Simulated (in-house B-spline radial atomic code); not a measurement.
Configurations of the seaborgium ion Sg⁴⁺, with energies counted from [Rn] 5f14 6d2. Method: Dirac-Hartree-Fock, average of configuration, Fermi nucleus of rms radius 5.96664 fm. Calculated with an all-electron radial atomic-structure program (B-spline basis). Energies include first-order Breit, QED and recoil terms.

Occupations are held fixed; configurations that lie above the ionisation limit could autoionise.

| configuration | E - E(ref) (eV) | highest orbital | its <r> (bohr) |
| --- | --- | --- | --- |
| [Rn] 5f14 6d1 8s1 | 22.062 | 8s1/2 | 4.583 |
| [Rn] 5f14 6d1 9s1 | 30.558 | 9s1/2 | 7.24 |
| [Rn] 5f14 5g1 6d1 | 31.103 | 5g7/2 | 5.414 |
| [Rn] 5f13 6d2 7p1 | 44.328 | 7p3/2 | 3.163 |
| [Rn] 5f13 6d2 10s1 | 67.834 | 10s1/2 | 10.42 |
| [Rn] 5f13 6d2 8g1 | 72.308 | 8g7/2 | 16.91 |

Problem. Order these further configurations by energy, lowest first.
A. [Rn] 5f13 6d2 8s1
B. [Rn] 5f14 6d1 9f1
C. [Xe] 4f13 5d10 5f14 6s2 6p6 6d2 6g1
D. [Rn] 5f14 6d1 8g1
E. [Rn] 5f13 6d2 9g1

Solution. B (37.888 eV), D (39.428 eV), A (54.672 eV), E (73.438 eV), C (813.19 eV).

Problem. How far above the reference does [Xe] 4f13 5d10 5f14 6s2 6p6 6d2 9p1 lie?

Solution. 810.48 eV; its least bound orbital is 9p3/2 with <r> = 8.436 bohr.

Cost: 13 timed runs behind this took 1.6 to 4.2 s of wall time each (median 1.8 s), on one thread (processor not recorded).
